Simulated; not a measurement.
Basis-set series for C7H14O, SMILES `C[C@@H]1CCC[C@@H](O)C1`. Total charge 0; spin multiplicity 1. Geometry: relaxed with PBE0-D4/def2-TZVP. It is one conformer, not always the lowest.

```tsv
functional	basis	functions	energy (Eh)	HOMO (eV)	LUMO (eV)
PBE0-D4	def2-TZVPP	444	-350.14433	-7.56	0.89
PBE0-D4	def2-QZVPP	876	-350.16380	-7.60	0.55
ωB97M-V	def2-TZVPP	444	-350.37389	-9.97	2.37
ωB97M-V	def2-QZVPP	876	-350.39287	-10.01	1.75
```

(1) Give the rows for def2-SVP. (Best estimate.)

Answers

(1) Computed: 
| functional | basis | functions | energy (Eh) | HOMO (eV) | LUMO (eV) |
| --- | --- | --- | --- | --- | --- |
| PBE0-D4 | def2-SVP | 182 | -349.76206 | -7.41 | 1.44 |
| ωB97M-V | def2-SVP | 182 | -349.97118 | -9.82 | 3.13 |

Positive LUMOs are unbound and depend on the basis.

Wall time of a run on this molecule: wB97M-V/def2-SVP single point, 15 s. It ran on 2 threads of AMD EPYC 7R13. Shared host; development build.
